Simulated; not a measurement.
Hs I, configuration [Rn] 5f14 6d5 7s2 7p1 (not the ground configuration). All-electron calculation, scalar-relativistic Kohn-Sham, PBE, spin-unpolarised, spherical densities, finite nucleus; Fermi nuclear charge, rms radius 5.97 fm (estimated from 0.836 A^(1/3) + 0.57 fm). Program: a radial shooting solver on a logarithmic mesh with Libxc functionals.

Radial electron density D(r) = 4 pi r^2 rho(r):

r (bohr)   D(r) (e/bohr)
0.0006463          33.95
0.0008972          48.62
0.001256           68.39
0.001743           92.28
0.002419           119.1
0.003359           144.9
0.004662           163.0
0.006472           166.3
0.009057           154.0
0.01257            141.6
0.01745            154.9
0.02423            198.1
0.03363            223.6
0.04669            193.8
0.06534            181.5
0.0907             220.3
0.1259             183.5
0.1748             150.4
0.2426             167.2
0.3368             92.99
0.4713             66.76
0.6543             58.08
0.9083             31.56
1.261              16.06
1.75               7.069
2.449              3.090
3.4                1.221
4.72              0.3556
6.552            0.08621
9.096            0.01434
12.63           0.001007

D(r) has 5 maxima, at r = 0.00588, 0.0331, 0.0952, 0.226, 0.519 bohr, and minima at 0.0131, 0.0584, 0.164, 0.439 bohr, inside which lie 1.78, 10.54, 30.35, 63.01 electrons.

The calculation behind this needed 0.45 s of wall time on one thread (processor not recorded).
